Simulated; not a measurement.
Values are calculated unless marked as measured or tabulated.
Rn4+, 82 electrons, occupied as [Hg] 6p(1/2: 2, 3/2: 0).

Level of theory: Dirac Kohn-Sham, BLYP, spin-unpolarised, spherical densities, finite nucleus; Fermi nuclear charge, rms radius 5.6915 fm (a radial shooting solver on a logarithmic mesh with Libxc functionals).

Energy parts (eV):
| part | energy |
|---|---|
| total | -642451.42 |
| kinetic | 761087.80 |
| electron-nucleus | -1633181.94 |
| Hartree | 241182.74 |
| exchange-correlation | -11540.02 |

Orbitals (lengths in bohr, moments of r in powers of bohr):
orbital,occ.,eigenvalue (eV),<r>
1s1/2,2,-98406.80,0.01505
2s1/2,2,-17938.76,0.06253
2p1/2,2,-17271.61,0.05102
2p3/2,4,-14520.42,0.06045
3s1/2,2,-4430.704,0.1626
3p1/2,2,-4125.649,0.1532
3p3/2,4,-3503.438,0.1703
3d3/2,4,-3004.306,0.1475
3d5/2,6,-2874.013,0.1526
4s1/2,2,-1088.094,0.3565
4p1/2,2,-953.2157,0.3563
4p3/2,4,-796.7748,0.3915
4d3/2,4,-577.5341,0.3924
4d5/2,6,-548.3852,0.4034
4f5/2,6,-262.1668,0.4043
4f7/2,8,-255.1213,0.4101
5s1/2,2,-242.8637,0.7691
5p1/2,2,-193.8653,0.8105
5p3/2,4,-161.0295,0.8942
5d3/2,4,-90.5047,1.049
5d5/2,6,-86.0155,1.082
6s1/2,2,-60.8901,1.754
6p1/2,2,-47.8670,1.967
6p3/2,0,-42.6777,2.163

The highest occupied level is 6p1/2 at -47.867 eV. Summed over all electrons, <r^2> = 41.35 bohr^2, which gives a Langevin (diamagnetic) susceptibility term of -32.8 x 10^-6 cm^3/mol. For comparison, the ionisation energy in NIST's Atomic Spectra Database is 53 eV (theoretical). In exact Kohn-Sham theory the highest level is minus the ionisation energy, but local and semilocal functionals leave it too shallow, through self-interaction and a potential that decays too fast; potentials with the right tail come closer.

Beside tabulated values, note that spin-unpolarised runs miss the spin-polarisation part of the exchange energy of open shells.

The calculation behind this took 0.14 s of wall time on one thread (processor not recorded).
